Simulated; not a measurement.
Consider the redistribution: `[Cl][GeH2][SeH]` + `C[B](F)[GeH3]` → `[CH3][GeH2][SeH]` + `F[B](Cl)[GeH3]`.

Gas-phase electronic energies from the program, PBE0-D4/def2-TZVP geometries. CCSD(T)/CBS adds triple-zeta CCSD(T) − MP2 to the extrapolated MP2 energy (def2 sets, frozen cores). Functionals use def2-TZVPP. For Ge, Se outer-core shells are correlated without core-valence functions, which leaves a few kJ/mol of doubt a bond. Scalar relativity is left out up to krypton. Each species was taken in one conformer, which may not be the lowest.

| species | BLYP-D4 energy (Eh) |
| --- | --- |
| `[Cl][GeH2][SeH]` | -4940.73030 |
| `C[B](F)[GeH3]` | -2243.54372 |
| `[CH3][GeH2][SeH]` | -4520.38581 |
| `F[B](Cl)[GeH3]` | -2663.89060 |

Problem. Work out ΔE.

Solution. ΔE = (-4520.38581) + (-2663.89060) − (-4940.73030) − (-2243.54372) = -0.00239 Eh = -6.3 kJ/mol. CCSD(T)/CBS gives -12.0 kJ/mol.

Largest T1 diagnostic among the species: 0.013.

In def2-TZVPP, CCSD(T) changes the Hartree–Fock value by −17.4 kJ/mol (the triples alone add −2.7 kJ/mol) and MP2 changes it by −20.0 kJ/mol. From BLYP to BHLYP (50 % exact exchange), in def2-TZVPP and without D4, ΔE moves by +4.1 kJ/mol. At CCSD(T), def2-SVP lies −8.4 kJ/mol from the extrapolated value and def2-TZVPP −2.3 kJ/mol.

Wall times of runs on species here (6 to 10 atoms): BLYP-D4/def2-TZVPP single point (4 runs), 0.9 to 2.1 s each; PBE0-D4/def2-TZVP vibrational analysis (4 runs), 53 s to 2.8 min each. They ran on 2 to 4 threads of AMD EPYC 9R45 (where recorded). Some hosts were shared with other jobs. The program was a development build.
